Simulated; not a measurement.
Gas-phase electronic energies from the program, PBE0-D4/def2-TZVP geometries. CCSD(T)/CBS adds triple-zeta CCSD(T) − MP2 to the extrapolated MP2 energy (def2 sets, frozen cores). This one scheme is used for every species. Functionals use def2-TZVPP. One conformer a species, not always the lowest.

Consider the substitution at a C–S bond: `NCSCF` + `[OH][AlH][OH]` → `[OH][AlH][O]CF` + `NCS`.

CCSD(T)/CBS gives +0.11 eV.

Another level gave +0.06 eV. Which?
A. ωB97M-V/def2-TZVPP
B. HF/def2-TZVPP
C. CCSD/def2-TZVPP
D. PBE-D4/def2-TZVPP

A. ωB97M-V 0.06, HF/def2-TZVPP -0.12, CCSD/def2-TZVPP 0.01, PBE-D4 0.11 eV.

Largest T1 diagnostic among the species: 0.013.

From PBE to PBE0 (25 % exact exchange), in def2-TZVPP and without D4, ΔE moves by −0.03 eV. In def2-TZVPP, CCSD(T) changes the Hartree–Fock value by +0.16 eV (the triples alone add +0.03 eV) and MP2 changes it by +0.23 eV.

CCSD(T)/CBS has its own doubt, a few kJ/mol and more with outer-core shells, so smaller differences from it don't rank the levels.

Wall times of runs on species here (6 to 11 atoms): PBE-D4/def2-TZVPP single point (4 runs), 0.45 to 2.9 s each; CCSD(T)/def2-TZVPP single point (4 runs), 2.7 s to 2.2 min each. They ran on 2 to 4 threads of Arm Neoverse V2 or Intel Xeon 6975P-C. The hosts were shared with other jobs. The program was a development build.
